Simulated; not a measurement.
A set of 12 reactions (hydrolysis), with CCSD(T)/CBS values in kJ/mol:

```json
{"reaction": "`OC[SiH2][SiH3]` + H₂O → `OC[SiH2]O` + SiH₄", "ΔE": "-88.9"}
{"reaction": "`OC[SiH2][SiH2]O` + H₂O → `OC[SiH2]O` + `O[SiH3]`", "ΔE": "-95.2"}
{"reaction": "`[CH3][Ga]([CH3])[O][SiH3]` + H₂O → `[CH3][Ga]([CH3])[OH]` + `O[SiH3]`", "ΔE": "23.3"}
{"reaction": "`N#[C][Ga]([Cl])[Cl]` + H₂O → `[OH][Ga]([Cl])[Cl]` + `C#N`", "ΔE": "-23.0"}
{"reaction": "`[SH][Al]([Br])[Br]` + H₂O → `[OH][Al]([Br])[Br]` + H₂S", "ΔE": "-17.8"}
{"reaction": "`NC[SiH2]P` + H₂O → `NC[SiH2]O` + PH₃", "ΔE": "-71.8"}
{"reaction": "`NC/C(O)=C\\F` + H₂O → `OC(O)=CF` + CH₃NH₂", "ΔE": "47.8"}
{"reaction": "`BC(=C)CI` + H₂O → `BC(=C)O` + `CI`", "ΔE": "35.2"}
{"reaction": "`[CH3][Al]([CH3])[CH2]F` + H₂O → `[CH3][Al]([CH3])[CH2]O` + H–F", "ΔE": "6.4"}
{"reaction": "`[OH][Al]([F])[SH]` + H₂O → `[OH][Al]([OH])[F]` + H₂S", "ΔE": "-20.4"}
{"reaction": "`C[Si](N)(F)BO` + H₂O → `C[Si](N)(O)F` + `BO`", "ΔE": "-146.9"}
{"reaction": "`[OH][Al]([F])[CH2][SiH3]` + H₂O → `[OH][Al]([OH])[F]` + `C[SiH3]`", "ΔE": "-111.7"}
```

Program: an electronic-structure code. Geometries: PBE0-D4/def2-TZVP. ΔE: electronic, gas phase. CBS: MP2 limit from def2 TZ/QZ plus the TZ coupled-cluster correction, frozen cores. This one scheme is used for every species. Functionals use def2-TZVPP. B3LYP here is the variant with VWN-RPA as its local correlation; programs differ in this. Elements past krypton have def2 core potentials. For Br, Ga, I outer-core shells are correlated without core-valence functions, which leaves a few kJ/mol of doubt a bond. Scalar relativity is left out up to krypton. One conformer a species, not always the lowest.

**Question.** Give the mean, mean absolute and largest difference (level minus CCSD(T)/CBS, kJ/mol) for: B3LYP-D4, ωB97X-V, PBE, PBE0, B3LYP, HF/def2-TZVPP, MP2/def2-TZVPP, CCSD/def2-TZVPP, CCSD(T)/def2-TZVPP, HF/def2-QZVPP, MP2/def2-QZVPP, SCS-MP2/def2-QZVPP, HF/CBS(def2), MP2/CBS(def2). (Estimate.)

**Answer.** Computed: 
| level | mean | mean absolute | largest |
| --- | --- | --- | --- |
| B3LYP-D4 | -4.3 | 5.3 | -14.5 |
| ωB97X-V | -4.6 | 5.4 | -16.4 |
| PBE | 1.1 | 10.2 | -26.2 |
| PBE0 | 0.3 | 7.0 | -20.2 |
| B3LYP | -9.4 | 10.9 | -26.3 |
| HF/def2-TZVPP | -15.8 | 18.0 | -28.1 |
| MP2/def2-TZVPP | -3.2 | 4.9 | -9.6 |
| CCSD/def2-TZVPP | -4.7 | 4.9 | -8.7 |
| CCSD(T)/def2-TZVPP | -2.8 | 2.8 | -5.3 |
| HF/def2-QZVPP | -16.3 | 18.5 | -28.6 |
| MP2/def2-QZVPP | -1.7 | 4.0 | 9.5 |
| SCS-MP2/def2-QZVPP | -5.2 | 5.6 | -12.6 |
| HF/CBS(def2) | -16.3 | 18.6 | -28.7 |
| MP2/CBS(def2) | -0.4 | 3.8 | 11.1 |

The largest T1 diagnostic in the set is 0.014, for `C#N` (customary mark 0.02).

CCSD(T)/CBS is a level of theory with its own doubt, and the functionals carry their triple-zeta basis error, so these figures describe this set and don't rank the functionals.

Wall times of runs on species here (2 to 14 atoms): PBE0-D4/def2-TZVPP single point (33 runs), 0.15 to 15 s each on 2 to 4 threads, plus one NVIDIA H100 GPU for 2 of the runs; B3LYP-D4/def2-TZVPP single point (33 runs), 0.25 to 17 s each on 2 to 4 threads, plus one NVIDIA H100 GPU for 2 of the runs; CCSD(T)/def2-QZVPP single point (8 runs), 0.75 to 63 s each on 2 to 4 threads; MP2/def2-QZVPP single point (24 runs), 4 to 74 s each on 2 to 4 threads, plus one NVIDIA H100 GPU for 2 of the runs; CCSD(T)/def2-TZVPP single point (33 runs), 0.25 s to 6.1 min each on 2 to 4 threads, plus one NVIDIA H100 GPU for 2 of the runs; PBE0-D4/def2-TZVP vibrational analysis (27 runs), 0.8 s to 6.5 min each on 2 to 4 threads, plus one NVIDIA H100 GPU for one of the runs. They ran on various AMD EPYC, Arm Neoverse and Intel Xeon processors (where recorded). Some hosts and some GPUs were shared with other jobs. The program was a development build.
